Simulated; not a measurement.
The berkelium ion Bk+, configuration [Rn] 5f7 6d2 7p1 (not the ground configuration). Calculated with a radial shooting solver on a logarithmic mesh with Libxc functionals: Dirac Kohn-Sham, BLYP, spin-unpolarised, spherical densities, finite nucleus; open shells fill j = l - 1/2 first; Fermi nuclear charge, rms radius 5.82 fm (estimated from 0.836 A^(1/3) + 0.57 fm).

Normalised radial functions P(r) = r R(r) (large component), r in bohr:

```
   r/bohr * 6p1/2, o 6d3/2, + 7p3/2 (the largest magnitude, 0.914, reaches the edge; | marks zero, & curves that meet)
 0.003125                             &*
 0.004338                             & *
 0.005974                             & *
 0.008294                             o+ *
  0.01151                             o+  *
  0.01598                             o+   *
  0.02219                             |&    *
   0.0308                             | &  *
  0.04275                             |+*o
  0.05888                          *  +   o
  0.08174                     *     + |   o
   0.1135                       *   + |  o
   0.1575                           o +  *
   0.2187                       o     |  +       *
   0.3035                         o   | + *
   0.4214                 *         + |  o
   0.5803                *        +   |        o
   0.8055                             +    o *
    1.118                      o      |     +                    *
    1.552           o                 |     +                    *
    2.155         o                 + |             *
    2.991             o    +          |   *
    4.153             +      o        |*
    5.719                 +        o  *
    7.939                       +    o*
    11.02                            +&
     15.3                             &
```

6p1/2: eigenvalue -46.148 eV, 4 radial nodes at r = 0.0477, 0.142, 0.328, 0.731 bohr, <r> = 1.45 bohr, 90 % of the charge inside 2.08 bohr. 6d3/2: eigenvalue -9.918 eV, 3 radial nodes at r = 0.141, 0.373, 0.934 bohr, <r> = 2.54 bohr, 90 % of the charge inside 3.90 bohr. 7p3/2 (empty): eigenvalue -5.872 eV, 5 radial nodes at r = 0.0583, 0.163, 0.369, 0.810, 2.04 bohr, <r> = 4.78 bohr, 90 % of the charge inside 6.92 bohr.

The run behind this took 0.19 s of wall time on one thread (processor not recorded).
